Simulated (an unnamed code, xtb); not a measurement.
## C5H8ClFSi: which of two structures lies lower

Structure a: `F[C@@H]1C=CCC[Si@@H]1Cl`, a singlet. Structure b: a singlet given by its coordinates. Both are isolated molecules in the gas phase, relaxed with PBE-D3(BJ)/def2-SVP; the shapes shown needn't be the lowest conformers.

a (Å):

```xyz
16

C    -0.2870    2.5887   -0.5595
C     0.4181    1.4698   -1.2668
C     0.5933    0.2502   -0.7110
C     0.0634   -0.0946    0.6626
C    -1.4548    0.1948    0.8197
Cl   -3.2996    1.7073   -1.4325
F    -0.4768    3.6875   -1.3951
Si   -1.9395    1.8970    0.1360
H     0.3181    2.9253    0.3219
H     0.7842    1.6992   -2.2815
H     1.1318   -0.5248   -1.2791
H     0.2651   -1.1592    0.8970
H     0.6213    0.4894    1.4314
H    -1.7664    0.1043    1.8808
H    -2.0403   -0.5562    0.2499
H    -2.5525    2.8211    1.1478
```

b (Å):

```xyz
16

C    -0.5463    1.2533    1.6799
C     0.5172    1.4956    0.6348
C    -0.1234    0.8693   -0.6301
C    -1.1146   -0.1986   -0.1018
C    -1.4398    0.3279    1.2754
Cl    1.1179    0.1544   -1.7593
F    -1.9447    1.4996   -2.7808
Si   -1.0120    2.2194   -1.6376
H    -1.9257    3.0119   -0.7466
H     0.0020    3.0965   -2.3060
H    -0.5491    1.7534    2.6599
H     1.4659    0.9683    0.8879
H     0.7896    2.5674    0.5053
H    -1.9942   -0.3344   -0.7660
H    -0.6122   -1.1918   -0.0424
H    -2.2834   -0.0432    1.8764
```

Close contacts (Å): C1–C2 1.51, C1–C5 1.35, C2–C3 1.55, C3–C4 1.55, C3–Cl6 1.82, C3–Si8 1.90, C4–C5 1.51, F7–Si8 1.64, C1–H11 1.10, C2–H12 1.11, C2–H13 1.11, C4–H14 1.11, C4–H15 1.11, C5–H16 1.10, Si8–H9 1.50, Si8–H10 1.50.

Quicker runs give these differences E(b) − E(a): GFN2-xTB −0.959 eV; HF/STO-3G +1.174 eV (at GFN2-xTB geometries); r2SCAN-D4/def2-SVP −0.127 eV (at GFN2-xTB geometries).

**Question.** Estimate which is lower in electronic energy at CCSD(T)/def2-SVP + ΔMP2/def2-TZVPP, and by roughly how much.

**Answer.** The CCSD(T)/def2-SVP + ΔMP2/def2-TZVPP calculation puts structure b lower, by 0.389 eV.

How the difference moves with the method:

| level | geometry | E(b) − E(a) (eV) | departure from the last row (eV) | job, with rough time for the two |
| --- | --- | --- | --- | --- |
| GFN2-xTB | GFN2-xTB | −0.959 | −0.571 | optimisation |
| HF/STO-3G | GFN2-xTB | +1.174 | +1.563 | single point, 0.44 s |
| r2SCAN-D4/def2-SVP | GFN2-xTB | −0.127 | +0.262 | single point, 4.6 s |
| PBE-D3(BJ)/def2-SVP | PBE-D3(BJ)/def2-SVP | −0.101 | +0.288 | optimisation, 32 s |
| HF/def2-SVP | PBE-D3(BJ)/def2-SVP | −0.159 | +0.229 | part of the CCSD(T) run |
| MP2/def2-SVP | PBE-D3(BJ)/def2-SVP | −0.442 | −0.054 | part of the CCSD(T) run |
| CCSD(T)/def2-SVP | PBE-D3(BJ)/def2-SVP | −0.366 | +0.022 | single point |
| CCSD(T)/def2-SVP + ΔMP2/def2-TZVPP | PBE-D3(BJ)/def2-SVP | −0.389 |  | single point, 1.7 min |

HF/STO-3G puts the two in the other order. The largest departure from CCSD(T)/def2-SVP + ΔMP2/def2-TZVPP is that of HF/STO-3G, 1.563 eV. The last row adds to CCSD(T) the change of the MP2 difference between the two basis sets, here −0.022 eV.

With thermal terms from frequencies at re-optimised GFN2-xTB minima (ideal gas, soft modes damped towards free rotors, one conformer each, 298.15 K, 1 atm): the zero-point term adds −0.079 eV; ΔH is −0.459 and ΔG −0.482 eV.

The correlated steps freeze 16 core orbitals. Mirror images aren't counted in ΔG. Programs: unnamed code, xtb 6.7.1; the last row on 4 threads of Arm Neoverse V2 on a shared host.

Wall times with 16 atoms in the input: unnamed code (10 runs), 0.22 to 38 s each. They ran on 4 threads of Arm Neoverse V2. The times give a sense of scale. The machines were shared with other jobs. The unnamed code was a development build.
